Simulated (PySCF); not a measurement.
$^{29}$Si chemical shifts

PySCF calculation with shielding tensors at PBE0/pcSseg-1 (GIAO) and GFN2-xTB geometry; single conformer, no relativistic terms, isolated molecule, rapidly exchanging positions averaged.

Shieldings were converted by a linear fit to measured shifts: $^{29}$Si: δ = 279.94 − 0.822σ (rms 8.9 ppm, 72 shifts, 25.8 ppm with the 6 outliers that the fit left out vs TMS, solution or neat liquid). A few per cent of atoms miss by over 2 rms, more outside the fitted compound classes.

Question: Give the $^{29}$Si shifts of `[SiH3]S[Si@@H](Cl)C1CC1`, `C[C@@H]1C[Si@H](Cl)S[SiH2]1`, `C[SiH2]SC(=C=O)C=O`, `CC(C)[SiH2][SiH2]CC(F)(F)F`, `C=C(C)[Si@H](Cl)S[SiH3]`, `CC(=O)[Si]([SiH3])([SiH3])CCl`, `C#CC(=C)NC(=O)[SiH3]`, `C/C=C/[SiH2]S[SiH2]Cl`, `O=CO/C=C1/C[SiH2]S1`, `[SiH3]C#C[SiH2]c1ccccc1`, `N[Si@@H]1CC[Si@H](S)N1`.

Answer: 
```
                                                              compound                                               environment  δ (ppm)
                  [SiH3:1][S:2][Si@@H:3]([Cl:4])[CH:5]1[CH2:6][CH2:7]1                        Si3: silicon bonded to C, Cl, S, H     11.0
                  [SiH3:1][S:2][Si@@H:3]([Cl:4])[CH:5]1[CH2:6][CH2:7]1                             Si1: silicon bonded to S, 3 H    -56.2
                 [CH3:1][C@@H:2]1[CH2:3][Si@H:4]([Cl:5])[S:6][SiH2:7]1  Si4: silicon bonded to C, Cl, S, H, in a 5-membered ring     21.3
                 [CH3:1][C@@H:2]1[CH2:3][Si@H:4]([Cl:5])[S:6][SiH2:7]1    Si7: silicon bonded to C, S, 2 H, in a 5-membered ring    -12.3
                                                    C[SiH2]SC(=C=O)C=O                               silicon bonded to C, S, 2 H    -33.4
[CH3:1][CH:2]([CH3:3])[SiH2:4][SiH2:5][CH2:6][C:7]([F:8])([F:9])[F:10]                         Si4: silicon bonded to C, Si, 2 H    -56.6
[CH3:1][CH:2]([CH3:3])[SiH2:4][SiH2:5][CH2:6][C:7]([F:8])([F:9])[F:10]                         Si5: silicon bonded to C, Si, 2 H    -74.1
                   [CH2:1]=[C:2]([CH3:3])[Si@H:4]([Cl:5])[S:6][SiH3:7]                        Si4: silicon bonded to C, Cl, S, H     -2.5
                   [CH2:1]=[C:2]([CH3:3])[Si@H:4]([Cl:5])[S:6][SiH3:7]                             Si7: silicon bonded to S, 3 H    -56.1
           [CH3:1][C:2](=[O:3])[Si:4]([SiH3:5])([SiH3:6])[CH2:7][Cl:8]                          Si4: silicon bonded to 2 C, 2 Si    -49.8
           [CH3:1][C:2](=[O:3])[Si:4]([SiH3:5])([SiH3:6])[CH2:7][Cl:8]                     Si5/6: silicon bonded to Si, 3 H (×2)   -100.1
                                                  C#CC(=C)NC(=O)[SiH3]                                  silicon bonded to C, 3 H    -78.5
                     [CH3:1]/[CH:2]=[CH:3]/[SiH2:4][S:5][SiH2:6][Cl:7]                         Si6: silicon bonded to Cl, S, 2 H    -13.2
                     [CH3:1]/[CH:2]=[CH:3]/[SiH2:4][S:5][SiH2:6][Cl:7]                          Si4: silicon bonded to C, S, 2 H    -36.0
                                                   O=CO/C=C1/C[SiH2]S1         silicon bonded to C, S, 2 H, in a 4-membered ring    -26.7
     [SiH3:1][C:2]#[C:3][SiH2:4][c:5]1[cH:6][cH:7][cH:8][cH:9][cH:10]1                           Si4: silicon bonded to 2 C, 2 H    -63.8
     [SiH3:1][C:2]#[C:3][SiH2:4][c:5]1[cH:6][cH:7][cH:8][cH:9][cH:10]1                             Si1: silicon bonded to C, 3 H    -88.9
                [NH2:1][Si@@H:2]1[CH2:3][CH2:4][Si@H:5]([SH:6])[NH:7]1   Si5: silicon bonded to C, N, S, H, in a 5-membered ring     -4.9
                [NH2:1][Si@@H:2]1[CH2:3][CH2:4][Si@H:5]([SH:6])[NH:7]1    Si2: silicon bonded to C, 2 N, H, in a 5-membered ring    -17.6
```

Time and hardware: 11 timed runs behind this (PBE0/pcSseg-1 NMR shielding; inputs of 14 to 23 atoms) took 31 s to 1.9 min of wall time each (median 49 s), on one thread of various Arm Neoverse processors. The hosts were shared with other jobs, which can slow a run.
